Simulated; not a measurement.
Trial structure: [WF5(OH)]+ (intended: bonds 5 F–W, 1 H–O, 1 O–W), every atom displaced at random, sigma 0.30 A.

```xyz
8

W     -0.3909     0.5259     0.3091
F     -0.6054     1.7589    -0.4788
F      1.3385     0.5276     1.1060
F      0.6296     1.0007    -1.7686
F     -0.6457    -0.2246     1.6361
F     -1.9389    -0.0802    -1.0237
O      0.6343    -1.1193    -0.4033
H      0.9785    -2.3889     0.6233
```
Charge +1, spin multiplicity 2.

**Question.** What does the optimisation end at, by PBE0/def2-TZVP with def2 ECPs, unrestricted?

**Answer.** After 21 energy evaluations the energy has fallen by 344.3 kcal/mol and the intended bonds are there. Against the start: Newly counted as bonds: O7–H8 (1.67 → 0.99 Å). The end point (Cs): minimum.

Final geometry:
```xyz
8

W     -0.2518     0.5126    -0.0112
F     -0.7653     2.2094     0.1110
F      1.3385     0.7006     0.8408
F      0.6597     0.4802    -1.5715
F     -0.9074    -0.2163     1.5069
F     -1.6928    -0.1224    -0.8885
O      0.3792    -1.6238    -0.1741
H      1.2399    -1.9401     0.1869
```

At the end point <S²> = 0.75. Spin–orbit coupling is left out, which matters for heavy atoms. The multiplicity was held at 2; other spin states were not compared, and one may lie lower. Bonds are judged by distance (1.2 times the sum of covalent radii, 1.32 for bridging hydrogen, 1.5 where pieces are held stiffly; atoms across a flat four-ring of two O, N, S or halogen bridges, and doubly bridged s-block atoms, are not joined).
